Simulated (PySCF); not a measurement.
Constitutional and geometric isomers with formula CH5BSi. Gas-phase values, no solvent. One relaxed conformer stands for each flexible species; it need not be the lowest. Strings in code marks are SMILES.

The S1 excitation (TDA) from two functionals at the same geometries (r2SCAN-D4/def2-TZVP), both in PySCF: PBE-D3(BJ)/def2-TZVP and r2SCAN-D4/def2-TZVP. Excitations are Tamm–Dancoff values on a coarser integration grid. The basis has no diffuse functions, so Rydberg states are missing or too high.

| species | PBE-D3(BJ)/def2-TZVP (eV) | r2SCAN-D4/def2-TZVP (eV) |
|---|---|---|
| `B1C[SiH2]1` | 4.11 | 4.40 |
| `[H]/B=C\[SiH3]` | 3.81 | 4.21 |
| `B(/[H])=[SiH]\C` | 1.12 | 1.39 |
| `B(=C)[SiH3]` | 2.83 | 3.15 |
| `CB=[SiH2]` | 1.84 | 2.10 |

Over these rows, drawn at random from the members with no instability flagged (it was tested for open shells, ions and some series alone), PBE minus r2SCAN-D4: mean -0.31 eV, from -0.40 eV to -0.26 eV.
